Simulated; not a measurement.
Program: an electronic-structure code.

Input:

```yaml
crystal:
  periodic: [false, false, false]
  atoms:
    - { symbol: B, position_ang: [-0.113923, -0.146265, 0.194059] }
    - { symbol: Cl, position_ang: [0.387835, 0.628879, 1.765548] }
    - { symbol: H, position_ang: [0.689939, -0.073659, -0.703771] }
    - { symbol: Cl, position_ang: [-1.82955, 0.251088, -0.3058] }
    - { symbol: O, position_ang: [-0.119609, -1.708302, 0.612057] }
    - { symbol: C, position_ang: [-0.657902, -2.689692, -0.283039] }
    - { symbol: H, position_ang: [-0.494452, -3.682793, 0.154392] }
    - { symbol: H, position_ang: [-1.721935, -2.492948, -0.470087] }
    - { symbol: H, position_ang: [-0.092563, -2.594246, -1.216637] }
    - { symbol: H, position_ang: [-0.489437, -1.76456, 1.508879] }
magnetization:
  spin_polarized: true
  initial_magnetization: 1
basis:
  gaussian: { orbitals: def2-SVP }
hamiltonian:
  xc: pbe0
  dispersion: d4
neb:
  order_check: false
  images: 9
  f_tol: 0.03
  max_iterations: 8
  initial_path: linear
  final_atoms:
    - { symbol: B, position_ang: [-0.23851817, -0.21016417, -0.80682091] }
    - { symbol: Cl, position_ang: [0.26328593, -1.34098305, 3.21223831] }
    - { symbol: H, position_ang: [0.20272114, 0.86869798, -0.51585149] }
    - { symbol: Cl, position_ang: [-0.75275011, -0.5411938, -2.45733802] }
    - { symbol: O, position_ang: [-0.33123749, -1.15040466, 0.14856982] }
    - { symbol: C, position_ang: [-0.83033913, -2.46562118, -0.043203] }
    - { symbol: H, position_ang: [-0.19438676, -3.02027042, -0.74905663] }
    - { symbol: H, position_ang: [-0.81509825, -2.96028831, 0.93700607] }
    - { symbol: H, position_ang: [-1.85898261, -2.43888434, -0.43225401] }
    - { symbol: H, position_ang: [0.11370845, -1.01338604, 1.96231087] }
```

Run as:

```bash
$ dft run input.yaml --threads 2 --pin off --max-ram 3072MiB --backend cpu --events-out ev --progress --plain --runs-dir out
```

**Question.** What does the program answer?

**Answer.** The program refused the input.

```
Error: a molecule whose nuclei and cores have a total charge of 58 cannot have a net charge of 0 together with 1 unpaired electrons
```

The PBE0-D4/def2-SVP path search behind this (10 atoms in its input) lasted 0.02 s of wall time on 2 threads of Intel Xeon 6975P-C (Granite Rapids). The host was shared, so the time is rough. The program was a development build.
